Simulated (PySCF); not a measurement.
C₆H₅O, SMILES Oc1cc[c]cc1, multiplicity 2.

The structure is a stationary point at PBE0-D3(BJ)/def2-SVP. The isomer is the one that the SMILES or the coordinates give; other isomers of the formula were not compared. Other conformers were not sampled.

Two levels are set side by side: PBE/def2-TZVP (PySCF) and r2SCAN/def2-TZVP (PySCF). Same geometry, gas phase. Differences are taken from unrounded values.

```
quantity                      PBE
---------------------------  ----
α-spin orbital gap (eV)      4.22
β-spin orbital gap (eV)      2.26
dipole moment (D)            1.68
mean polarisability (bohr³)  70.6
```

**Question.** These are the PBE values. What does r2SCAN give? (The exact figures need the calculation; the answer reports its results.)

**Answer.** 
```
quantity                     r2SCAN  PBE minus r2SCAN
---------------------------  ------  ----------------
α-spin orbital gap (eV)        4.61             -0.39
β-spin orbital gap (eV)        3.13             -0.88
dipole moment (D)              1.64              0.04
mean polarisability (bohr³)    69.3               1.4
```

Rough cost on one machine, each run with all the roots and properties that it gave: r2SCAN against PBE about 3 times.
